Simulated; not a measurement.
`CC[SiH2]F` + `[OH][GeH3]` → `F[SiH2][O][GeH3]` + `CC` at 700 K and 1 bar (ligand exchange at the Si–C bond).

Computed with an electronic-structure code on PBE0-D4/def2-TZVP structures; ΔE is electronic, products minus reactants. CCSD(T)/CBS is the MP2 limit (def2-TZVPP, def2-QZVPP) plus CCSD(T) − MP2 in def2-TZVPP, frozen cores. This one scheme is used for every species. For Ge outer-core shells are correlated without core-valence functions, which leaves a few kJ/mol of doubt a bond. Scalar relativity is left out up to krypton. One conformer a species, not always the lowest.

```
           species  CCSD(T)/CBS energy (Eh)  H − E (kJ/mol)  S (J/(mol·K))
       `CC[SiH2]F`               -469.26003           295.3          427.7
      `[OH][GeH3]`              -2153.69723           141.7          338.7
`F[SiH2][O][GeH3]`              -2543.28863           200.0          466.9
              `CC`                -79.71954           238.1          289.3
```

H − E and S are ideal-gas, rigid-rotor, harmonic terms from PBE0-D4/def2-TZVP, for one conformer and one mirror image of each species. 1 Eh = 2625.50 kJ/mol, R = 8.31446 J/(mol·K).

**Question.** By hand: ΔE, ΔH, ΔS and ΔG.

**Answer.** ΔE = (-2543.28863) + (-79.71954) − (-469.26003) − (-2153.69723) = -0.05091 Eh = -133.7 kJ/mol. Δ(H − E) = 200.0 + 238.1 − 295.3 − 141.7 = 1.1, so ΔH = -132.6 kJ/mol. ΔS = 466.9 + 289.3 − 427.7 − 338.7 = -10.2 J/(mol·K). ΔG = -132.6 − 700 × (-10.2)/1000 = -125.5 kJ/mol.

**Question.** By hand: the equilibrium constant, and the temperature at which ΔG would vanish if ΔH and ΔS stayed fixed.

**Answer.** log₁₀ K = −ΔG/(RT ln 10) = 9.4. ΔG = 0 at ΔH/ΔS = 13000 K, far beyond where these terms or the molecules hold.

The number of gas molecules stays the same, so ΔS is small and ΔH decides. A doubt of 5 kJ/mol in ΔE shifts log₁₀ K by 0.4 here. Other conformers and mirror images would add mixing entropy, several J/(mol·K) or more a flexible species. Modes under 60 cm⁻¹, often nearly free rotors, make the harmonic entropy too high. These are equilibria of isolated gas molecules and say nothing of rates. Largest T1 diagnostic: 0.012 (customary marks: 0.02 for closed shells, 0.045 for open ones).

Wall-clock times of runs on species here (6 to 11 atoms): PBE0-D4/def2-TZVPP single point (4 runs), 0.4 to 3 s each on 2 to 4 threads; PBE0-D4/def2-TZVP relaxation (4 runs), 2.2 to 25 s each on 2 to 4 threads, plus one NVIDIA H100 GPU for one of the runs; MP2/def2-QZVPP single point, 18 s on 4 threads; PBE0-D4/def2-TZVP vibrational analysis (4 runs), 11 s to 1.7 min each on 2 to 4 threads, plus one NVIDIA H100 GPU for one of the runs. They ran on various AMD EPYC, Arm Neoverse and Intel Xeon processors (where recorded). Some hosts and some GPUs were shared with other jobs. The program was a development build.
